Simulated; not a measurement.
Values are calculated unless marked as measured or tabulated.
Ionisation ladder of niobium, from Nb to Nb11+. Each ion is in the ground configuration listed by NIST, and IE = E(next ion) - E(this ion). Level of theory: scalar-relativistic Kohn-Sham, r2SCAN, spin-polarised, spherical densities, finite nucleus; open shells are filled with parallel spins first (spin-orbit coupling, left out, can overturn this in heavy ions); meta-GGA in the generalised Kohn-Sham scheme; Fermi nuclear charge, rms radius 4.324 fm (a radial shooting solver on a logarithmic mesh with Libxc functionals).

Nb: configuration [Kr] 4d4 5s1; IE, Delta-SCF (eV) 7.181; -e(HOMO) (eV) 3.851; HOMO 4d up; IE, NIST (eV) 6.759; kind exp.; error (eV) +0.422
Nb+: configuration [Kr] 4d4; IE, Delta-SCF (eV) 14.953; -e(HOMO) (eV) 10.192; HOMO 4d up; IE, NIST (eV) 14.320; kind semi-emp.; error (eV) +0.633
Nb2+: configuration [Kr] 4d3; IE, Delta-SCF (eV) 25.505; -e(HOMO) (eV) 19.992; HOMO 4d up; IE, NIST (eV) 25.040; kind semi-emp.; error (eV) +0.465
Nb3+: configuration [Kr] 4d2; IE, Delta-SCF (eV) 37.292; -e(HOMO) (eV) 31.222; HOMO 4d up; IE, NIST (eV) 37.61; kind exp.; error (eV) -0.319
Nb4+: configuration [Kr] 4d1; IE, Delta-SCF (eV) 49.970; -e(HOMO) (eV) 43.518; HOMO 4d up; IE, NIST (eV) 50.573; kind exp.; error (eV) -0.603
Nb5+: configuration [Kr]; IE, Delta-SCF (eV) 103.14; -e(HOMO) (eV) 94.810; HOMO 4p; IE, NIST (eV) 102.07; kind semi-emp.; error (eV) +1.1
Nb6+: configuration [Ar] 3d10 4s2 4p5; IE, Delta-SCF (eV) 119.99; -e(HOMO) (eV) 111.57; HOMO 4p down; IE, NIST (eV) 119.1; kind exp.; error (eV) +0.9
Nb7+: configuration [Ar] 3d10 4s2 4p4; IE, Delta-SCF (eV) 136.75; -e(HOMO) (eV) 128.45; HOMO 4p down; IE, NIST (eV) 136; kind theory; error (eV) +0.7
Nb8+: configuration [Ar] 3d10 4s2 4p3; IE, Delta-SCF (eV) 161.48; -e(HOMO) (eV) 152.20; HOMO 4p up; IE, NIST (eV) 159; kind semi-emp.; error (eV) +2.3
Nb9+: configuration [Ar] 3d10 4s2 4p2; IE, Delta-SCF (eV) 180.20; -e(HOMO) (eV) 170.88; HOMO 4p up; IE, NIST (eV) 180; kind theory; error (eV) +0.2
Nb10+: configuration [Ar] 3d10 4s2 4p1; IE, Delta-SCF (eV) 198.68; -e(HOMO) (eV) 189.56; HOMO 4p up; IE, NIST (eV) 200.3; kind semi-emp.; error (eV) -1.6
Nb11+: configuration [Ar] 3d10 4s2; IE, Delta-SCF (eV) 245.98; -e(HOMO) (eV) 237.42; HOMO 4s; IE, NIST (eV) 246.1; kind semi-emp.; error (eV) -0.1

Reference values: NIST Atomic Spectra Database (exp. = measured, semi-emp. = semi-empirical, theory = theoretical value adopted there). Errors are taken from the NIST values before rounding. The ionisation energy per charge of the ion left behind rises most, in proportion, at Nb5+ ([Kr]), from 9.994 to 17.190 eV. Against the entries that are not theoretical the mean signed error is +1.3 % and the largest +6.2 %. Open shells are spherical and high-spin; term and fine-structure splittings are not resolved.

Time and hardware: 13 timed runs behind this needed 0.14 to 3.6 s of wall time each (median 0.17 s), on one thread (processor not recorded).
